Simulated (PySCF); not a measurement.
Electron correlation in Au(74+) (gold, charge +74)

[He] 2s2 2p1, 2P determinant. All numbers are calculated (PySCF 2.14, no relativity, point nucleus, in an uncontracted even-tempered set (15 s from 54 bohr⁻², ratio 2.5; 9 p from 70 bohr⁻², ratio 2.5; 5 d from 260 bohr⁻², ratio 2.7; 4 f from 390 bohr⁻², ratio 2.7)). Frozen: nothing; 5 electrons correlated; the 10 highest virtual orbitals of each spin left out.

```tsv
level	correlation energy (mhartree)
CCSD	-659.26
(T)	-1.40
CCSD(T)	-660.66
```

Diagnostics: T1 = 0.00025, D1 = 0.0006, largest double amplitude 0.120.

**Question.** Is a single reference adequate?

**Answer.** Mostly. T1 lies below 0.03, but a double amplitude of this size points to a near-degeneracy that CCSD handles and MP2 describes poorly.

At this charge a non-relativistic calculation is a model, useful for the Z dependence of the correlation energy.

The PySCF run behind this took 28 s of wall time on one thread of Arm Neoverse N1. The host was shared with other jobs, which can slow a run. Work shared with other runs, such as the integrals, isn't counted.
